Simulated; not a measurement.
Ionisation ladder of fluorine, from F to F3+. Each ion is in the ground configuration listed by NIST, and IE = E(next ion) - E(this ion). Calculated with a radial shooting solver on a logarithmic mesh with Libxc functionals: Dirac Kohn-Sham, BLYP, spin-unpolarised, spherical densities, finite nucleus; open shells fill j = l - 1/2 first; Fermi nuclear charge, rms radius 2.8976 fm.

species  configuration  E (hartree)  IE, Delta-SCF (eV)  IE, NIST (eV)       kind  error (eV)
F         [He] 2s2 2p5    -99.83772              19.371         17.423       exp.      +1.948
F+        [He] 2s2 2p4    -99.12585              38.372         34.971       exp.      +3.401
F2+       [He] 2s2 2p3    -97.71572              60.649         62.708  semi-emp.      -2.059
F3+       [He] 2s2 2p2    -95.48691              85.972          87.18  semi-emp.      -1.203

Reference values: NIST Atomic Spectra Database (exp. = measured, semi-emp. = semi-empirical, theory = theoretical value adopted there). Errors are taken from the NIST values before rounding. The ionisation energy per charge of the ion left behind rises most, in proportion, at F3+ ([He] 2s2 2p2), from 20.216 to 21.493 eV. Against the entries that are not theoretical the mean signed error is +4.1 % and the largest +11.2 %. Spin polarisation and multiplet splitting are left out, so open shells lie too high by an amount that depends on their filling.

Beside tabulated values, note that spin-unpolarised runs miss the spin-polarisation part of the exchange energy of open shells.

Run times: 5 timed runs behind this took 0.04 to 3.5 s of wall time each (median 0.05 s), on one thread (processor not recorded).
